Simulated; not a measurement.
Removal energies from the radium ion Ra10+, [Xe] 4f14 5d10, by Delta-SCF beside the eigenvalue of the level emptied. Calculated with a radial shooting solver on a logarithmic mesh with Libxc functionals: Dirac Kohn-Sham, relativistic LDA (MacDonald-Vosko exchange, VWN5 correlation), spin-unpolarised, spherical densities, finite nucleus; Fermi nuclear charge, rms radius of each element as measured or else 0.836 A^(1/3) + 0.57 fm. Sub-shells are occupied by j as written (lower j first in brackets).

\begin{tabular}{lrrr}
removed from & final configuration & Delta-SCF (eV) & -eigenvalue (eV) \\ \hline
5d5/2 & [Xe] 4f14 5d(3/2: 4, 5/2: 5) & 206.24 & 195.08 \\
5d3/2 & [Xe] 4f14 5d(3/2: 3, 5/2: 6) & 212.45 & 201.06 \\
5p3/2 & [Kr] 4d10 4f14 5s2 5p(1/2: 2, 3/2: 3) 5d10 & 291.59 & 279.14 \\
5p1/2 & [Kr] 4d10 4f14 5s2 5p(1/2: 1, 3/2: 4) 5d10 & 332.22 & 318.90 \\
\end{tabular}

Cost: 5 timed runs behind this took 0.19 to 0.2 s of wall time each (median 0.2 s), on one thread (processor not recorded).
